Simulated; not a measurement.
A set of 12 reactions (isomerisation), with CCSD(T)/CBS values in kJ/mol:

```tsv
reaction	ΔE
`C[SiH2]C(O)O` → `COC[SiH2]O`	-59.5
`C1=COCO1` → `OC1=COC1`	84.3
`NC1(O)C=C1` → `COC=C=N`	-14.4
`C[SiH](F)CO` → `COC[SiH2]F`	98.0
`C=CC=CC=N` → `C#CC(N)C=C`	114.7
`c1cnccn1` → `c1cncnc1`	-18.9
`CO[SiH](N)O[SiH3]` → `CO[Si](N)(O)[SiH3]`	113.5
`C=N[SiH2]F` → `N=C(F)[SiH3]`	226.0
`C[SiH2][O][GeH3]` → `O[SiH2][CH2][GeH3]`	43.9
`C[SiH2]C(O)O` → `C[Si](C)(O)O`	-383.2
`C[C@H]1[O][Ge@@H]1[F]` → `[CH3][Ge@H]1[O][C@@H]1F`	85.8
`C[Si]SC` → `C[SiH]1CS1`	-52.8
```

Isolated molecules relaxed with PBE0-D4/def2-TZVP; ΔE leaves out vibrations. CBS: MP2 limit from def2 TZ/QZ plus the TZ coupled-cluster correction, frozen cores. This one scheme is used for every species. DFT in def2-TZVPP. B3LYP here is the variant with VWN-RPA as its local correlation; programs differ in this. For Ge outer-core shells are correlated without core-valence functions, which leaves a few kJ/mol of doubt a bond. Scalar relativity is left out up to krypton. One conformer a species, not always the lowest.

Q: Give the mean, mean absolute and largest difference (level minus CCSD(T)/CBS, kJ/mol) for: PBE-D4, r2SCAN-D4, B3LYP-D4, ωB97M-V, B2PLYP, r2SCAN, B3LYP, HF/def2-TZVPP, MP2/def2-TZVPP, SCS-MP2/def2-TZVPP, CCSD/def2-TZVPP, CCSD(T)/def2-TZVPP, HF/def2-QZVPP, MP2/CBS(def2). (Estimate.)

A: Computed: 
| level | mean | mean absolute | largest |
| --- | --- | --- | --- |
| PBE-D4 | -2.0 | 16.1 | -33.4 |
| r2SCAN-D4 | -1.1 | 8.6 | 28.3 |
| B3LYP-D4 | 0.1 | 9.5 | -30.3 |
| ωB97M-V | -0.3 | 3.6 | -10.7 |
| B2PLYP | 0.1 | 5.7 | -22.4 |
| r2SCAN | -1.0 | 8.7 | 28.7 |
| B3LYP | 0.4 | 10.1 | -34.0 |
| HF/def2-TZVPP | 2.9 | 14.2 | 30.9 |
| MP2/def2-TZVPP | -0.4 | 5.5 | -12.9 |
| SCS-MP2/def2-TZVPP | 0.2 | 5.5 | 12.5 |
| CCSD/def2-TZVPP | -0.1 | 3.0 | -9.5 |
| CCSD(T)/def2-TZVPP | -0.4 | 3.1 | -10.3 |
| HF/def2-QZVPP | 3.4 | 15.3 | 33.6 |
| MP2/CBS(def2) | 0.1 | 8.3 | 16.7 |

The largest T1 diagnostic in the set is 0.014, for `[CH3][Ge@H]1[O][C@@H]1F` (customary mark 0.02).

CCSD(T)/CBS is a level of theory with its own doubt, and the functionals carry their triple-zeta basis error, so these figures describe this set and don't rank the functionals.

Wall-clock times of runs on species here (8 to 15 atoms): PBE-D4/def2-TZVPP single point (23 runs), 1.2 to 7 s each on 2 to 4 threads, plus one NVIDIA H100 GPU for 2 of the runs; r2SCAN-D4/def2-TZVPP single point (23 runs), 1.9 to 10 s each on 2 to 4 threads, plus one NVIDIA H100 GPU for 2 of the runs; MP2/def2-QZVPP single point (22 runs), 6 to 52 s each on 2 to 4 threads, plus one NVIDIA H100 GPU for 2 of the runs; PBE0-D4/def2-TZVP vibrational analysis (14 runs), 66 s to 4.9 min each on 2 to 4 threads. They ran on various AMD EPYC, Arm Neoverse and Intel Xeon processors (where recorded). Some hosts and some GPUs were shared, and the program was a development build.
